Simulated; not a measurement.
Molecule: C2H10O2Si2, net charge 0, singlet state. SMILES: C[Si](C)(O)O[SiH3]
Structure (B3LYP-D3(BJ)/def2-TZVP minimum search):
```xyz
16

C     -1.5280    -1.3501    -0.6206
Si    -0.7512     0.1878     0.0717
C     -1.5494     0.7807     1.6450
O     -0.8685     1.3178    -1.1296
O      0.8315    -0.0915     0.4298
Si     2.2770    -0.5030    -0.2155
H     -2.5808    -1.1845    -0.8570
H     -1.0232    -1.6580    -1.5385
H     -1.4649    -2.1740     0.0931
H     -2.6086     0.9967     1.4916
H     -1.4663     0.0259     2.4298
H     -1.0676     1.6902     2.0118
H     -0.5665     2.2110    -0.9487
H      2.1143    -1.5671    -1.2355
H      2.9120     0.6755    -0.8514
H      3.1514    -0.9984     0.8702
```

Quantity: atomisation energy (electronic, to ground-state atoms), in kcal/mol. Cores are frozen in the correlated levels unless marked. UHF or UKS for open shells. Spin-orbit coupling is left out. Non-relativistic. The coupled-cluster limit lacks core correlation, which all-electron functionals hold. CBS(X,Y): correlation extrapolated as X^-3; Hartree-Fock from the larger set.

```csv
level,program,atomisation energy (kcal/mol)
revPBE/def2-TZVPD,unnamed code,…
r2SCAN/def2-TZVPD,unnamed code,1450.6
r2SCAN-D4/def2-TZVPD,unnamed code + dftd4,1452.9
B2PLYP-D3(BJ)/def2-TZVPD,unnamed code + dftd3,…
"CCSD(T)/CBS(cc-pV(T+d)Z,cc-pV(Q+d)Z)",unnamed code,1459.4
```

What belongs in the gaps?


- revPBE/def2-TZVPD, atomisation energy (kcal/mol): 1401.2
- B2PLYP-D3(BJ)/def2-TZVPD, atomisation energy (kcal/mol): 1439.1
